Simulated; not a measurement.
Tc2+, 41 electrons, occupied as [Kr] 4d5. All-electron calculation, scalar-relativistic Kohn-Sham, MS2 meta-GGA, spin-unpolarised, spherical densities, finite nucleus; meta-GGA in the generalised Kohn-Sham scheme; Fermi nuclear charge, rms radius 4.4112 fm. Program: a radial shooting solver on a logarithmic mesh with Libxc functionals.

Normalised radial functions P(r) = r R(r), r in bohr:

r	4p
0.003451	0.0048
0.005149	0.0099
0.007743	0.0203
0.01155	0.0403
0.01737	0.0781
0.02591	0.1407
0.03866	0.2307
0.05813	0.3257
0.08672	0.3424
0.1304	0.1578
0.1946	-0.2398
0.2926	-0.5460
0.4365	-0.2653
0.6564	0.5497
0.9792	1.0488
1.473	0.7731
2.197	0.2720
3.304	0.0391
4.928	0.0018

4p: eigenvalue -62.417 eV, 2 radial nodes at r = 0.156, 0.506 bohr, <r> = 1.17 bohr, 90 % of the charge inside 1.73 bohr.

The calculation behind this needed 0.07 s of wall time on one thread (processor not recorded).
